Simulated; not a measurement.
`C#C[SiH2]F` + `FCOC(F)(F)F` → `C#C[SiH](F)CF` + `OC(F)(F)F`  (formal exchange of groups at the Si–H bond)

Isolated molecules relaxed with PBE0-D4/def2-TZVP; ΔE leaves out vibrations. CCSD(T)/CBS is the MP2 limit (def2-TZVPP, def2-QZVPP) plus CCSD(T) − MP2 in def2-TZVPP, frozen cores. This one scheme is used for every species. Functionals use def2-TZVPP. B3LYP here is the variant with VWN-RPA as its local correlation; programs differ in this. Each species was taken in one conformer, which may not be the lowest.

```json
{"level": "revPBE-D4", "ΔE (kcal/mol)": "-9.7", "difference from CCSD(T)/CBS": "-0.5"}
{"level": "BLYP-D4", "ΔE (kcal/mol)": "-9.1", "difference from CCSD(T)/CBS": "0.1"}
{"level": "r2SCAN-D4", "ΔE (kcal/mol)": "-8.7", "difference from CCSD(T)/CBS": "0.5"}
{"level": "B3LYP-D4", "ΔE (kcal/mol)": "-9.0", "difference from CCSD(T)/CBS": "0.2"}
{"level": "ωB97X-V", "ΔE (kcal/mol)": "-7.9", "difference from CCSD(T)/CBS": "1.3"}
{"level": "PBE", "ΔE (kcal/mol)": "-9.4", "difference from CCSD(T)/CBS": "-0.2"}
{"level": "HF/def2-TZVPP", "ΔE (kcal/mol)": "-5.9", "difference from CCSD(T)/CBS": "3.3"}
{"level": "SCS-MP2/def2-TZVPP", "ΔE (kcal/mol)": "-8.0", "difference from CCSD(T)/CBS": "1.2"}
{"level": "HF/def2-QZVPP", "ΔE (kcal/mol)": "-5.9", "difference from CCSD(T)/CBS": "3.3"}
{"level": "HF/CBS(def2)", "ΔE (kcal/mol)": "-5.9", "difference from CCSD(T)/CBS": "3.3"}
{"level": "CCSD(T)/CBS", "ΔE (kcal/mol)": "-9.2", "difference from CCSD(T)/CBS": "0"}
```

Largest T1 diagnostic among the species: 0.012.

At CCSD(T), def2-SVP lies +4.5 kcal/mol from the extrapolated value and def2-TZVPP +1.2 kcal/mol. From BLYP to BHLYP (50 % exact exchange), in def2-TZVPP and without D4, ΔE moves by +1.0 kcal/mol.

CCSD(T)/CBS has its own doubt, a few kJ/mol and more with outer-core shells, so smaller differences from it don't rank the levels.

Wall times of runs on species here (6 to 10 atoms): revPBE-D4/def2-TZVPP single point (4 runs), 1.3 to 2.7 s each; PBE0-D4/def2-TZVPP single point (4 runs), 1.6 to 4.2 s each; r2SCAN-D4/def2-TZVPP single point (4 runs), 2.7 to 8 s each; wB97X-V/def2-TZVPP single point (4 runs), 4.1 to 9.6 s each; PBE0-D4/def2-TZVP relaxation (4 runs), 16 to 31 s each; PBE0-D4/def2-TZVP vibrational analysis (4 runs), 60 s to 4.4 min each. They ran on 2 to 4 threads of Arm Neoverse V1 (where recorded). Some hosts were shared, and the program was a development build.
